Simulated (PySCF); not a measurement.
Intended: AuCl, charge -1, doublet, at the geometry of the source list (the multiplicity is a formal guess) (core potentials on Au), WB97X/def2-TZVP run with PySCF.

Here is a job for PySCF.
```python
from pyscf import gto, scf, dft

mol = gto.Mole()
mol.atom = '''
    Au   -0.66180000   -0.63140000   -0.64310000
    Cl    0.66180000    0.63140000    0.64310000
'''
mol.basis = 'def2-tzvp'
mol.ecp = {'Au': 'def2-tzvp'}
mol.charge = -1
mol.spin = 1
mol.verbose = 4
mol.build()

mf = dft.UKS(mol)
mf.xc = 'wb97x'
mf.omega = 0
mf.kernel()
```

What the program printed (banner, timings and long lists left out):

```
PySCF version 2.14.0

[INPUT] verbose = 4
[INPUT] num. atoms = 2
[INPUT] num. electrons = 37
[INPUT] charge = -1
[INPUT] spin (= nelec alpha-beta = 2S) = 1
[INPUT] symmetry False subgroup None
[INPUT] Mole.unit = angstrom
[INPUT] Symbol           X                Y                Z      unit          X                Y                Z       unit  Magmom
[INPUT]  1 Au    -0.661800000000  -0.631400000000  -0.643100000000 AA   -1.250620749237  -1.193173075050  -1.215282870708 Bohr   0.0
[INPUT]  2 Cl     0.661800000000   0.631400000000   0.643100000000 AA    1.250620749237   1.193173075050   1.215282870708 Bohr   0.0

nuclear repulsion = 76.432831841976
number of shells = 27
number of NR pGTOs = 129
number of NR cGTOs = 77
basis = def2-tzvp
ecp = {'Au': 'def2-tzvp'}

******** <class 'pyscf.dft.uks.UKS'> ********
method = UKS
initial guess = minao
damping factor = 0
level_shift factor = 0
DIIS = <class 'pyscf.scf.diis.CDIIS'>
diis_start_cycle = 1
diis_space = 8
diis_damp = 0
SCF conv_tol = 1e-09
SCF conv_tol_grad = None
SCF max_cycles = 50
direct_scf = True
direct_scf_tol = 1e-13
number electrons alpha = 19  beta = 18
XC library pyscf.dft.libxc version 7.1.2
    S. Lehtola, C. Steigemann, M. J. T. Oliveira, and M. A. L. Marques,  SoftwareX 7, 1–5 (2018)
XC functionals = wb97x
    J.-D. Chai and M. Head-Gordon,  J. Chem. Phys. 128, 084106 (2008)
radial grids:
    Treutler-Ahlrichs [JCP 102, 346 (1995); DOI:10.1063/1.469408] (M4) radial grids

becke partition: Becke, JCP 88, 2547 (1988); DOI:10.1063/1.454033
pruning grids: <function nwchem_prune>
grids dens level: 3
symmetrized grids: False
atomic radii adjust function: <function treutler_atomic_radii_adjust>
small_rho_cutoff = 0
Set gradient conv threshold to 3.16228e-05
tot grids = 43192
init E= -608.52300466375

cycle= 1 E= -624.819996410946  delta_E= -16.3  |g|= 1.53  |ddm|= 5.88
cycle= 2 E= -625.249753140724  delta_E= -0.43  |g|= 0.526  |ddm|= 2.45
cycle= 3 E= -625.329322584647  delta_E= -0.0796  |g|= 0.0728  |ddm|= 0.466
cycle= 4 E= -625.332416146763  delta_E= -0.00309  |g|= 0.019  |ddm|= 0.168
cycle= 5 E= -625.332989523585  delta_E= -0.000573  |g|= 0.00918  |ddm|= 0.0679
cycle= 6 E= -625.333243380929  delta_E= -0.000254  |g|= 0.00321  |ddm|= 0.0651
cycle= 7 E= -625.333266237431  delta_E= -2.29e-05  |g|= 0.0012  |ddm|= 0.0179
cycle= 8 E= -625.33326908308  delta_E= -2.85e-06  |g|= 0.000283  |ddm|= 0.00605
cycle= 9 E= -625.333269201752  delta_E= -1.19e-07  |g|= 9.82e-05  |ddm|= 0.00096
cycle= 10 E= -625.333269217897  delta_E= -1.61e-08  |g|= 3.39e-05  |ddm|= 0.000214
cycle= 11 E= -625.333269220118  delta_E= -2.22e-09  |g|= 9.61e-06  |ddm|= 8.07e-05
cycle= 12 E= -625.333269220292  delta_E= -1.74e-10  |g|= 3.89e-06  |ddm|= 2.13e-05
Extra cycle  E= -625.333269220308  delta_E= -1.59e-11  |g|= 2.28e-06  |ddm|= 6.61e-06
converged SCF energy = -625.333269220308  <S^2> = 0.75382483  2S+1 = 2.0038212
```

Problem. Why isn't this the intended calculation, and what should change?

Solution. mf.omega = 0 was set on a range-separated functional. The run ends without an error, but with the wrong result: -625.33327 Eh against -596.04580 Eh for the correct input (-29.29 Eh). Mend: drop the line.
```diff
 mf.xc = 'wb97x'
-mf.omega = 0
 mf.kernel()
```
